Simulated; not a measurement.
Reactions of `C[SiH2][TeH]`.

Isolated molecules relaxed with PBE0-D4/def2-TZVP; ΔE leaves out vibrations. CCSD(T)/CBS is the MP2 limit (def2-TZVPP, def2-QZVPP) plus CCSD(T) − MP2 in def2-TZVPP, frozen cores. This one scheme is used for every species, atoms too. DFT in def2-TZVPP. B3LYP here is the variant with VWN-RPA as its local correlation; programs differ in this. No spin–orbit coupling; open shells (•) take unrestricted orbitals. Elements past krypton have def2 core potentials. Bonds to Ge, Se, Te are less sure, by a few kJ/mol each and by 10 to 20 or more in all where they break to atoms, as the def2 sets lack core-valence functions. Scalar relativity is left out up to krypton. Each species was taken in one conformer, which may not be the lowest.

| reaction | MP2/CBS(def2) (eV) | r2SCAN-D4 (eV) | B3LYP-D4 (eV) | CCSD(T)/CBS(def2) (eV) |
| --- | --- | --- | --- | --- |
| `C[SiH2][TeH]` → H• + `C[SiH2][Te]`• | 3.22 | 3.11 | 3.17 | 3.29 |
| `C[SiH2][TeH]` + H₂Se → `[SeH][SiH2][TeH]` + CH₄ | -0.76 | -0.70 | -0.69 | -0.70 |
| `C[SiH2][TeH]` + `[SiH3]`• → `C[SiH2][Te]`• + SiH₄ | -0.89 | -0.88 | -0.97 | -0.93 |
| `C[SiH2][TeH]` + `NC[SiH2]F` → `NC([TeH])[SiH2]F` + `C[SiH3]` | 0.79 | 0.75 | 0.74 | 0.80 |
| `C[SiH2][TeH]` + `FCS` → `FC(S)[TeH]` + `C[SiH3]` | 1.17 | 1.17 | 1.12 | 1.15 |
| `C[SiH2][TeH]` → `C[SiH]` + H₂Te | 3.39 | 3.26 | 3.01 | 3.11 |
| `C[SiH2][TeH]` + `OB(O)[TeH]` → `C[SiH2][Te]B(O)O` + H₂Te | -0.09 | -0.06 | -0.08 | -0.08 |
| `C[SiH2][TeH]` + `[CH3]`• → `C[SiH2][Te]`• + CH₄ | -1.65 | -1.57 | -1.66 | -1.61 |
| `C[SiH2][TeH]` + `[OH][GeH3]` → `[OH][GeH2][TeH]` + `C[SiH3]` | -0.08 | -0.12 | -0.14 | -0.09 |
| `C[SiH2][TeH]` + H₂S → `S[SiH2][TeH]` + CH₄ | -0.68 | -0.67 | -0.65 | -0.63 |

Largest T1 diagnostic: 0.015, for `[SiH3]`•.

Wall times of runs on species here (3 to 13 atoms): PBE0-D4/def2-TZVPP single point (21 runs), 0.25 to 7.5 s each on 2 to 4 threads, plus one NVIDIA H100 GPU for one of the runs; PBE0-D4/def2-TZVP vibrational analysis (19 runs), 1.5 s to 2.5 min each on 2 to 4 threads. They ran on various AMD EPYC, Arm Neoverse and Intel Xeon processors (where recorded). Some hosts and some GPUs were shared with other jobs. The program was a development build.
